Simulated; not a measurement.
Reaction (redistribution): `Cl[SiH2]C#C[SiH2]Cl` + `C=C[SiH2][SiH2]F` → `C=C[SiH2][SiH2]Cl` + `F[SiH2]C#C[SiH2]Cl`

Isolated molecules relaxed with PBE0-D4/def2-TZVP; ΔE leaves out vibrations. CBS: MP2 limit from def2 TZ/QZ plus the TZ coupled-cluster correction, frozen cores. DFT in def2-TZVPP. B3LYP here is the variant with VWN-RPA as its local correlation; programs differ in this. HSE06 is defined as in plane-wave codes. One conformer a species, not always the lowest.

```json
{"level": "LDA (SPW92)", "ΔE (kJ/mol)": "-10.4", "difference from CCSD(T)/CBS": "1.4"}
{"level": "B3LYP-D4", "ΔE (kJ/mol)": "-11.1", "difference from CCSD(T)/CBS": "0.7"}
{"level": "ωB97X-V", "ΔE (kJ/mol)": "-10.8", "difference from CCSD(T)/CBS": "1.0"}
{"level": "HSE06", "ΔE (kJ/mol)": "-10.4", "difference from CCSD(T)/CBS": "1.4"}
{"level": "CCSD/def2-SVP", "ΔE (kJ/mol)": "-11.6", "difference from CCSD(T)/CBS": "0.2"}
{"level": "CCSD(T)/def2-SVP", "ΔE (kJ/mol)": "-11.5", "difference from CCSD(T)/CBS": "0.3"}
{"level": "HF/def2-TZVPP", "ΔE (kJ/mol)": "-11.5", "difference from CCSD(T)/CBS": "0.3"}
{"level": "CCSD/def2-TZVPP", "ΔE (kJ/mol)": "-11.7", "difference from CCSD(T)/CBS": "0.1"}
{"level": "SCS-MP2/def2-QZVPP", "ΔE (kJ/mol)": "-11.4", "difference from CCSD(T)/CBS": "0.4"}
{"level": "HF/CBS(def2)", "ΔE (kJ/mol)": "-11.4", "difference from CCSD(T)/CBS": "0.4"}
{"level": "CCSD(T)/CBS", "ΔE (kJ/mol)": "-11.8", "difference from CCSD(T)/CBS": "0"}
```

Largest T1 diagnostic among the species: 0.012.

Leaving LDA and LC-ωPBE aside and taking each functional with its dispersion term where it has one, the values, not all of them listed here, spread over 1.8 kJ/mol, from BHLYP-D4 to PBE-D4.

CCSD(T)/CBS has its own doubt, a few kJ/mol and more with outer-core shells, so smaller differences from it don't rank the levels.

Wall times of runs on species here (10 to 12 atoms): PBE-D4/def2-TZVPP single point (4 runs), 3 to 3.8 s each; BHLYP-D4/def2-TZVPP single point (4 runs), 4.4 to 6.5 s each; B3LYP-D4/def2-TZVPP single point (4 runs), 6.5 to 8.5 s each; wB97X-V/def2-TZVPP single point (4 runs), 11 to 13 s each; PBE0-D4/def2-TZVP relaxation (4 runs), 31 to 55 s each; CCSD(T)/def2-TZVPP single point (4 runs), 3.1 to 5.1 min each. They ran on 4 threads of Arm Neoverse V1 or Intel Xeon Platinum 8259CL (where recorded). Some hosts were shared, so the times are rough. The program was a development build.
